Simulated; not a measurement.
Reactions of `O=C[SiH2]F`.

Program: an electronic-structure code. Geometries: PBE0-D4/def2-TZVP. ΔE: electronic, gas phase. CBS: MP2 limit from def2 TZ/QZ plus the TZ coupled-cluster correction, frozen cores. This one scheme is used for every species. For Se outer-core shells are correlated without core-valence functions, which leaves a few kJ/mol of doubt a bond. Scalar relativity is left out up to krypton. One conformer a species, not always the lowest.

Task: Order these by ΔE at CCSD(T)/CBS, lowest first. (An estimate is asked.)
A. `O=C[SiH2]F` + NH₃ → `N[SiH2]C=O` + H–F
B. `O=C[SiH2]F` + CH₄ → `C[SiH2]C=O` + H–F
C. `O=C[SiH2]F` + HCl → `O=C[SiH2]Cl` + H–F
D. `O=C[SiH2]F` → `C=O` + `F[SiH]`
E. `O=C[SiH2]F` → `F[SiH]1CO1`
F. `O=C[SiH2]F` + H₂Se → `O=C[SeH]` + `F[SiH3]`
G. `O=C[SiH2]F` + `O=CC(O)S` → `OC(S)[SiH2]F` + `O=CC=O`
H. `O=C[SiH2]F` + `N[SiH3]` → `F[SiH2]N[SiH3]` + `C=O`

Result: H (-24.8 kcal/mol), E (-11.0 kcal/mol), F (-4.3 kcal/mol), G (-1.2 kcal/mol), C (+7.6 kcal/mol), A (+18.2 kcal/mol), B (+30.7 kcal/mol), D (+43.6 kcal/mol).

Largest T1 diagnostic: 0.016, for `O=CC=O`.

Wall times of runs on species here: PBE0-D4/def2-TZVP vibrational analysis (18 runs), 1.2 s to 3 min each. They ran on 2 to 4 threads of various AMD EPYC, Arm Neoverse and Intel Xeon processors (where recorded), plus one NVIDIA H100 GPU for one of the runs. Some shared hosts and GPUs; development build.
